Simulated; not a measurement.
`F[SiH2]N[SiH2]Cl` + `C=C[Si@H](O)[Si@@H](O)Cl` → `C=C[SiH](F)N[SiH2]Cl` + `O[SiH2][SiH](O)Cl`  (redistribution)

Gas-phase electronic energies from the program, PBE0-D4/def2-TZVP geometries. CCSD(T)/CBS is the MP2 limit (def2-TZVPP, def2-QZVPP) plus CCSD(T) − MP2 in def2-TZVPP, frozen cores. One conformer a species, not always the lowest.

```
             level  ΔE (kJ/mol)
     HF/def2-TZVPP         -5.1
CCSD(T)/def2-TZVPP         -4.0
```

Problem. What does CCSD(T)/CBS give? (An estimate is asked.)

Solution. Computed: -4.5 kJ/mol. The listed levels differ from it by -0.6, 0.5 kJ/mol.

Largest T1 diagnostic among the species: 0.012.

CCSD(T)/CBS has its own doubt, a few kJ/mol and more with outer-core shells, so smaller differences from it don't rank the levels.

Wall time of a run on species here: PBE0-D4/def2-TZVP vibrational analysis, 1.9 min. It ran on 4 threads (processor not recorded). Development build of the program.
